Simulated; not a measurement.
Polarisabilities and homonuclear dispersion coefficients (atomic units). Code: a radial shooting solver on a logarithmic mesh with Libxc functionals. Model: scalar-relativistic Kohn-Sham, LDA (Slater exchange, VWN5 correlation), spin-polarised, spherical densities, finite nucleus; open shells are filled with parallel spins first (spin-orbit coupling, left out, can overturn this in heavy ions); Fermi nuclear charge, rms radius of each element as measured or else 0.836 A^(1/3) + 0.57 fm. Response by self-consistent Sternheimer equations with the Hartree and adiabatic LDA kernel, the relativistic mass of each level held fixed and spin-orbit coupling left out. For heavy and open-shell atoms this level of theory can miss by tens of per cent. "Uncoupled" leaves out the induced potential. Quadrupole and octupole values are given only where no p, d or f shell is open.

species  configuration  alpha1 (bohr^3)  alpha1, uncoupled  alpha2 (bohr^5)  alpha3 (bohr^7)     C6    C8  recommended alpha1
Be+           [He] 2s1            21.19              25.02            59.54            506.6  55.60  1153                   -
S3+       [Ne] 3s2 3p1            5.228              8.856                -                -  13.74     -                   -
Ac        [Rn] 6d1 7s2            183.3              373.9                -                -   3361     -          203 +/- 12
Zr        [Kr] 4d2 5s2            111.5              227.4                -                -   1513     -          112 +/- 13
Sc+       [Ar] 3d1 4s1            52.71              70.64                -                -  344.4     -                   -

Recommended values: Schwerdtfeger and Nagle, table of static dipole polarisabilities (2023 update), measured or computed.

Timing: 5 timed runs behind this took 0.46 to 3.5 s of wall time each (median 1.3 s), on one thread (processor not recorded).
